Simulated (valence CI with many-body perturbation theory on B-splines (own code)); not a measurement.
**Th LXXV in brief**

Computed by valence CI with perturbative core correlation (CI+MBPT): six valence electrons over a frozen Dirac-Fock core [Ne], radial functions for each j: 9 s, 9 p, 8 d, 6 f, 3 g, 1 h, with the one-electron correlation potential Σ1, the two-electron term Σ2, the three-electron term Σ3, Breit, model QED; selected CI, second order for the rest, scaled by the run's own slope (own B-spline code, finite nucleus).

The last digits are not significant, and no measured levels were compared; by estimate large intervals hold to a few tenths of a per cent, small ones and those within an open d or f shell to about a per cent. Among the levels kept, up to 1200 cm⁻¹ of a level comes from second order outside the variational space, and about a tenth of that is noise between levels of different J, which matters for small intervals.

Levels are named by their leading jj configuration (3d3/2^4 stands for four electrons in 3d with j = 3/2), which in mixed levels can hold well under half, so a name can repeat and another be missing.

Rates and lifetimes use the calculated energies. Strong lines usually hold to 10 to 20 %, long lifetimes can be off by a factor of two.

(1) What is the ground level?

(2) How well does LS coupling describe the low levels?

(3) Where does the other parity begin?

(4) Among levels below 1474.1 eV, which E1 lines absorb most strongly from the ground level?

(5) What are the static dipole polarisabilities of the lowest levels?

(6) What is the ionisation energy?

(7) Name the longest-lived excited levels whose lifetime is computed, and their main decay.

Answers

(1) (3s^2 3p1/2^2 3p3/2^2) J=2, composition 67 % 3s2 3p4 3P + 32 % 3s2 3p4 1D, g = 1.318.

(2) Among the lowest 20 levels the leading LS term, summed over configurations, holds 45 % on average. For single configurations the figures are 45 % in LS and 99 % in jj coupling. Terms mix most in the J = 2 level at 1063.8 eV, where the leading one holds 22 %.

(3) At (3s^2 3p1/2^2 3p3/2 3d3/2) J=2, 303.1 eV.

(4) to (3s^2 3p1/2 3p3/2^2 3d3/2) J=2 at 0.9758 nm, f = 0.320; to (3s^2 3p1/2 3p3/2^2 3d3/2) J=3 at 0.9850 nm, f = 0.291; to (3s^2 3p1/2 3p3/2^2 3d3/2) J=1 at 0.9689 nm, f = 0.178.

(5) (3s^2 3p1/2^2 3p3/2^2) J=2 0.00119; (3s^2 3p1/2^2 3p3/2^2) J=0 0.00119 bohr³, of which the core gives 1.78e-05.

(6) 9540.6 eV; NIST lists 9540 ± 90 eV (theoretical).

(7) (3s^2 3p1/2^2 3p3/2 3d3/2) J=0 at 315.0 eV lives 395 ms, mostly by M2 to (3s^2 3p1/2^2 3p3/2^2) J=2; (3s^2 3p1/2^2 3p3/2^2) J=0 at 25.6 eV lives 47.5 ms, mostly by E2 to (3s^2 3p1/2^2 3p3/2^2) J=2; (3s^2 3p1/2^2 3p3/2 3d5/2) J=4 at 506.4 eV lives 24.3 ns, mostly by M1 to (3s^2 3p1/2^2 3p3/2 3d3/2) J=3.

The run behind this took 7.2 min (wall time) on one thread of Intel Xeon at 2.3 GHz. The host was shared with other jobs, which can slow a run.
